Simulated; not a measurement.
A made-up structure of C₂H₆BN, closed shell:

C1  (-0.656, 1.856, -0.731)
C2  (-0.099, 0.844, 0.216)
B3  (0.093, -0.825, -0.222)
N4  (0.677, -1.866, 0.783)
H5  (-0.997, 1.537, -1.854)
H6  (-0.795, 3.028, -0.436)
H7  (0.224, 1.234, 1.329)
H8  (-0.262, -1.253, -1.446)
H9  (0.814, -2.954, 0.532)
H10  (1.001, -1.600, 1.829)
(Å)

It is relaxed with PBE-D4/def2-SVP and then PBE0-D4/def2-TZVP. Atoms count as bonded within 1.22 times the sum of their covalent radii (H–H: 0.88 Å). The end point is not checked to be a true minimum.

Task: Does its bonding change? (Judge from chemistry; the calculation decides.)

Result: By the calculation: No: no bond forms or breaks.

Where it ends: The first stage lowers the energy by 2.27 eV in 6 steps. It ends as C₂H₆BN ([CH2][CH][BH][NH2]):
```csv
atom,x (Å),y (Å),z (Å)
C1,-0.5854,1.6569,-0.6522
C2,-0.0882,0.7535,0.1931
B3,0.0829,-0.7369,-0.1981
N4,0.6043,-1.6658,0.6991
H5,-0.8901,1.3717,-1.6555
H6,-0.7102,2.7038,-0.3900
H7,0.1999,1.1012,1.1870
H8,-0.2341,-1.1191,-1.2911
H9,0.7270,-2.6375,0.4747
H10,0.8938,-1.4278,1.6331
```

Labels in which every atom is bracketed show which atoms are joined, not bond orders.

For scale, one of the runs: PBE0-D4/def2-TZVP relaxation, 160 basis functions, launched by `dft run in.yaml --threads 2 --pin off --events-out ev --progress --plain --max-ram 4352MiB`. The run took about 24 s on 2 CPU threads of an Intel Xeon Platinum 8375C (shared host).
